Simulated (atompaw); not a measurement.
Building the PAW (atompaw) potential for iron (PBE, non-relativistic).

atompaw 4.2.0.5 was run on this input:

```
Fe 26
GGA-PBE loggrid 1500 logderivrange -3 5 201
4 4 3 0 0 0
4 0 1
4 1 0
3 2 6
0 0 0
c
c
c
v
c
c
v
v
2
3.00 2.60 2.10 2.30
y
-0.5
n
y
-0.1
n
y
2.95
n
custom rrkj gramschmidtortho besselshape
3 0 troulliermartins
1.95
1.95
3.00
3.00
1.95
1.95
PWSCFOUT
UPFDX 0.0125d0 UPFXMIN -7.d0 UPFZMESH 26.d0
END
```

Command:

```bash
atompaw < Fe.input > Fe.log
```

Output (summary file):

```
Completed calculations for Fe (AE)

 Exchange-correlation type: GGA, Perdew-Burke-Ernzerhof

 Radial integration grid is logarithmic
 r0 =   3.1899155E-04 h =   8.2937802E-03   n =      1500 rmax =   8.0000000E+01

 Non-relativistic calculation

 AEatom converged in  36 iterations
   nz     =  26.00
   delta  =       1.513949258496E-17

 All Electron Orbital energies:
  n  l      occupancy      energy
  1  0      2.0000000E+00 -5.1020654E+02
  2  0      2.0000000E+00 -5.9873345E+01
  3  0      2.0000000E+00 -7.3804862E+00
  4  0      1.0000000E+00 -8.9362793E-01
  2  1      6.0000000E+00 -5.1752683E+01
  3  1      6.0000000E+00 -5.0064144E+00
  4  1      0.0000000E+00 -5.3831231E-01
  3  2      6.0000000E+00 -1.1887976E+00

 Total energy
   Total                    :    -2525.95878124982983

 ---
 Completed calculations for Fe (SC)

 Exchange-correlation type: GGA, Perdew-Burke-Ernzerhof

 Radial integration grid is logarithmic
 r0 =   3.1899155E-04 h =   8.2937802E-03   n =      1500 rmax =   8.0000000E+01

 Non-relativistic calculation

 SCatom converged in   1 iterations
   nz     =  26.00
   delta  =       7.514664540498E-18

 Valence Electron Orbital energies:
  n  l      occupancy      energy
   4  0      1.0000000E+00 -8.9362793E-01
   4  1      0.0000000E+00 -5.3831231E-01
   3  2      6.0000000E+00 -1.1887976E+00

 Total energy
   Total                    :    -2525.95878124890896
   Valence                  :     -139.68514181524250

 PAW parameters:
       lmax =            2
         rc =    3.0218882185338609
        irc =         1105
   rc_shape =    2.6027714862289426
    rc_vloc =    2.1153157433524408
    rc_core =    2.3174068428655659
   Vloc: Norm-conserving Troullier-Martins with l= 3;e=   0.0000E+00
   Projector type: RRKJ pseudization + Gram-Schmidt ortho.
   Bessel compensation charge shape zeroed at   2.6028E+00

 Number of basis functions     6
 No.   n  nodes  l      Energy         Cp coeff         Occ
  1    4    3    0   -0.8936279E+00  0.1000000E+01  0.1000000E+01
  2  999    4    0   -0.5000000E+00  0.1000805E-02  0.0000000E+00
  3    4    2    1   -0.5383123E+00  0.1000000E+01  0.0000000E+00
  4  999    3    1   -0.1000000E+00  0.5123970E-02  0.0000000E+00
  5    3    0    2   -0.1188798E+01  0.1000000E+01  0.6000000E+01
  6  999    1    2    0.2950000E+01 -0.6815210E-01  0.0000000E+00

 Eigenvalues of overlap operator (in the basis of projectors):
    1        7.16076057E-02
    2        9.69077142E-01
    3        2.64129145E+00
    4        4.39093932E+00
    5        8.66116551E+00
    6        3.72820593E+01

 Orbital leakage outside PAW augmentation regions
   orb  is_core?  %out_of_sphere
   1 0    T           0.00
   2 0    T           0.00
   3 0    T           0.00
   4 0    F          34.14
   2 1    T          -0.00
   3 1    T           0.01
   4 1    F          58.36
   3 2    F           1.43

 Summary of PAW energies
   Total valence energy     :   -139.68514221283138
   Smooth energy            :      9.64653867301562
   One center               :   -149.33168088584699
   Smooth kinetic           :     11.77070032812718
   Vloc energy              :     -2.92077711430305
   Smooth exch-corr         :     -2.43553523244654
   One-center xc            :   -107.40874145193442
```

Note: ghost state, extra bound levels that the all-electron valence spectrum of the same l lacks: s at -45.6 eV. A true bound ghost makes a file unfit for plane-wave use.

The run took about 1.2 s on one core of a shared server CPU.
